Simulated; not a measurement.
Ir2+, 75 electrons, occupied as [Kr] 4d10 4f14 5s2 5p5 5d7 6s1 (not the ground configuration).

Calculated with a radial shooting solver on a logarithmic mesh with Libxc functionals: non-relativistic Kohn-Sham, B86b exchange with PBE correlation, spin-polarised, spherical densities, point nucleus; open shells are filled with parallel spins first (spin-orbit coupling, left out, can overturn this in heavy ions); relativity is left out, which matters for an element this heavy.

Energy parts (hartree):
total: -16808.3090
kinetic: 16804.1743
electron-nucleus: -39962.2989
Hartree: 6677.7505
exchange-correlation: -327.9349

Orbitals (lengths in bohr, moments of r in powers of bohr; r(max) is where P^2 peaks; r(90%) holds 90 % of the orbital's charge):
1s up: occ. 1; eigenvalue (hartree) -2546.661; r(90%) 0.0349; <r> 0.01967; <r^2> 0.0005168; r(max) 0.01305
1s down: occ. 1; eigenvalue (hartree) -2546.656; r(90%) 0.0349; <r> 0.01967; <r^2> 0.0005168; r(max) 0.01305
2s up: occ. 1; eigenvalue (hartree) -423.2872; r(90%) 0.127; <r> 0.08293; <r^2> 0.008059; r(max) 0.07099
2s down: occ. 1; eigenvalue (hartree) -423.2759; r(90%) 0.127; <r> 0.08293; <r^2> 0.008059; r(max) 0.07099
2p up: occ. 3; eigenvalue (hartree) -406.5174; r(90%) 0.113; <r> 0.07010; <r^2> 0.005951; r(max) 0.05509
2p down: occ. 3; eigenvalue (hartree) -406.5068; r(90%) 0.113; <r> 0.07010; <r^2> 0.005951; r(max) 0.05509
3s up: occ. 1; eigenvalue (hartree) -98.84157; r(90%) 0.306; <r> 0.2098; <r^2> 0.05014; r(max) 0.1944
3s down: occ. 1; eigenvalue (hartree) -98.83562; r(90%) 0.306; <r> 0.2098; <r^2> 0.05014; r(max) 0.1944
3p up: occ. 3; eigenvalue (hartree) -90.98901; r(90%) 0.298; <r> 0.2001; <r^2> 0.04625; r(max) 0.1830
3p down: occ. 3; eigenvalue (hartree) -90.98227; r(90%) 0.298; <r> 0.2001; <r^2> 0.04624; r(max) 0.1830
3d up: occ. 5; eigenvalue (hartree) -76.34485; r(90%) 0.270; <r> 0.1750; <r^2> 0.03576; r(max) 0.1440
3d down: occ. 5; eigenvalue (hartree) -76.33563; r(90%) 0.270; <r> 0.1750; <r^2> 0.03576; r(max) 0.1440
4s up: occ. 1; eigenvalue (hartree) -21.19885; r(90%) 0.665; <r> 0.4644; <r^2> 0.2429; r(max) 0.4351
4s down: occ. 1; eigenvalue (hartree) -21.18629; r(90%) 0.664; <r> 0.4643; <r^2> 0.2429; r(max) 0.4352
4p up: occ. 3; eigenvalue (hartree) -17.85261; r(90%) 0.680; <r> 0.4696; <r^2> 0.2503; r(max) 0.4349
4p down: occ. 3; eigenvalue (hartree) -17.83912; r(90%) 0.680; <r> 0.4695; <r^2> 0.2502; r(max) 0.4350
4d up: occ. 5; eigenvalue (hartree) -11.72192; r(90%) 0.717; <r> 0.4808; <r^2> 0.2670; r(max) 0.4289
4d down: occ. 5; eigenvalue (hartree) -11.70600; r(90%) 0.716; <r> 0.4805; <r^2> 0.2666; r(max) 0.4290
5s up: occ. 1; eigenvalue (hartree) -3.76260; r(90%) 1.53; <r> 1.071; <r^2> 1.286; r(max) 0.9775
5s down: occ. 1; eigenvalue (hartree) -3.65485; r(90%) 1.53; <r> 1.068; <r^2> 1.278; r(max) 0.9738
4f up: occ. 7; eigenvalue (hartree) -3.58615; r(90%) 0.841; <r> 0.5213; <r^2> 0.3307; r(max) 0.3893
4f down: occ. 7; eigenvalue (hartree) -3.56337; r(90%) 0.835; <r> 0.5189; <r^2> 0.3270; r(max) 0.3892
5p up: occ. 3; eigenvalue (hartree) -2.72660; r(90%) 1.69; <r> 1.165; <r^2> 1.532; r(max) 1.040
5p down: occ. 2; eigenvalue (hartree) -2.61337; r(90%) 1.68; <r> 1.163; <r^2> 1.526; r(max) 1.036
5d up: occ. 5; eigenvalue (hartree) -1.12284; r(90%) 2.31; <r> 1.523; <r^2> 2.687; r(max) 1.253
5d down: occ. 2; eigenvalue (hartree) -1.00810; r(90%) 2.35; <r> 1.538; <r^2> 2.755; r(max) 1.252
6s up: occ. 1; eigenvalue (hartree) -0.78092; r(90%) 3.86; <r> 2.688; <r^2> 8.079; r(max) 2.406
6s down: occ. 0; eigenvalue (hartree) -0.70672; r(90%) 3.95; <r> 2.749; <r^2> 8.458; r(max) 2.446

The highest occupied level is 6s up at -21.250 eV. Virial ratio -V/T = 2.00025. The spin density at the nucleus is 20.58 e/bohr^3 (1s -0.24, 2s -0.16, 3s -0.05, 4s 0.32, 5s -2.32, 6s 23.04). The electron density at the nucleus is 3.274e+05 e/bohr^3. The density falls to 0.001 e/bohr^3 at r = 3.90 bohr. Summed over all electrons, <r^2> = 47.28 bohr^2, which gives a Langevin (diamagnetic) susceptibility term of -37.4 x 10^-6 cm^3/mol.

Run time: the run behind this needed 0.23 s (wall time) on one thread (processor not recorded).
